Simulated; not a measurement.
Values are calculated unless marked as measured or tabulated.
Species: Bk. Configuration: [Rn] 5f9 7s2. Code: a radial shooting solver on a logarithmic mesh with Libxc functionals. Model: Dirac Kohn-Sham, PBEsol, spin-unpolarised, spherical densities, point nucleus; open shells are shared between the two j in proportion to 2j + 1.

Normalised radial functions P(r) = r R(r) (large component), r in bohr:

r	5f7/2	7p1/2
0.002728	0.0000	0.0081
0.003817	0.0000	0.0112
0.005299	0.0000	0.0154
0.007415	0.0000	0.0212
0.01029	0.0002	0.0282
0.0144	0.0006	0.0357
0.02	0.0018	0.0404
0.02798	0.0058	0.0372
0.03916	0.0171	0.0188
0.05436	0.0453	-0.0149
0.07606	0.1097	-0.0496
0.1056	0.2244	-0.0488
0.1478	0.3817	0.0097
0.2068	0.4866	0.0739
0.287	0.3822	0.0425
0.4016	-0.0221	-0.0747
0.5575	-0.5557	-0.1011
0.7802	-0.9129	0.0451
1.092	-0.9040	0.1809
1.516	-0.6680	0.1177
2.121	-0.3957	-0.1134
2.944	-0.2022	-0.3462
4.12	-0.0890	-0.4674
5.719	-0.0333	-0.4168
8.003	-0.0092	-0.2569
11.2	-0.0017	-0.1055
15.55	-0.0002	-0.0273

5f7/2: eigenvalue -2.861 eV, 1 radial node at r = 0.396 bohr, <r> = 1.28 bohr, 90 % of the charge inside 2.12 bohr. 7p1/2 (empty): eigenvalue -1.308 eV, 5 radial nodes at r = 0.0477, 0.142, 0.327, 0.719, 1.83 bohr, <r> = 5.45 bohr, 90 % of the charge inside 8.32 bohr.

The run behind this took 0.35 s of wall time on one thread of Arm Neoverse N1. The host was shared, so the time is rough.
